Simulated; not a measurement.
The numbers below are computed, except where a source is named.
Po, configuration [Xe] 4f14 5d10 6s1 6p5 (not the ground configuration). Level of theory: scalar-relativistic Kohn-Sham, PBE, spin-polarised, spherical densities, finite nucleus; open shells are filled with parallel spins first (spin-orbit coupling, left out, can overturn this in heavy ions); Fermi nuclear charge, rms radius 5.5628 fm (a radial shooting solver on a logarithmic mesh with Libxc functionals).

X-ray form factor f0, the Fourier transform of the density (f0(0) = 84):

| sin(theta)/lambda (1/angstrom) | f0 (electrons) |
|---|---|
| 0.05 | 82.630 |
| 0.1 | 79.199 |
| 0.15 | 74.967 |
| 0.2 | 70.746 |
| 0.25 | 66.788 |
| 0.3 | 63.087 |
| 0.4 | 56.317 |
| 0.5 | 50.372 |
| 0.6 | 45.299 |
| 0.8 | 37.361 |
| 1 | 31.293 |
| 1.25 | 25.276 |
| 1.5 | 20.785 |
| 2 | 15.630 |

Time and hardware: the calculation behind this took 0.32 s of wall time on one thread (processor not recorded).
